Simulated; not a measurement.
Valence configurations of Am IV (all share [Rn]). Method: scalar-relativistic Kohn-Sham, PBEsol, spin-polarised, spherical densities, finite nucleus; open shells are filled with parallel spins first (spin-orbit coupling, left out, can overturn this in heavy ions); Fermi nuclear charge, rms radius 5.9048 fm; computed with a radial shooting solver on a logarithmic mesh with Libxc functionals. Energies are relative to 5f6; eigenvalues in eV for spin up.

valence          E (eV)  moment (Bohr magnetons)    e(5f)    e(6d)    e(7p)    e(7s)
5f6               0.000                        6  -30.923        -        -        -
5f5 6d1           8.656                        6  -34.924  -25.179        -        -
5f4.5 6d1.5      13.859                        6  -36.967  -26.018        -        -
5f5 7p1          16.615                        6  -38.201        -  -19.296        -
5f4 6d2          19.676                        6  -39.032  -26.838        -        -
5f4 6d1 7s1      21.303                        6  -41.058  -28.201        -  -26.487
5f4 7s2          24.406                        4  -43.082        -        -  -26.921
5f3.5 6d1 7s1.5  30.065                        5  -44.229  -29.511        -  -27.215
5f3.5 7s1.5 7p1  40.266                        5  -47.609        -  -21.235  -29.012

NIST lists [Rn] 5f6 as the ground configuration; this level of theory agrees among the configurations tried. The energies are those of spherical high-spin densities, not of single terms.

Timing: 9 timed runs behind this needed 0.25 to 0.27 s of wall time each (median 0.26 s), on one thread (processor not recorded).
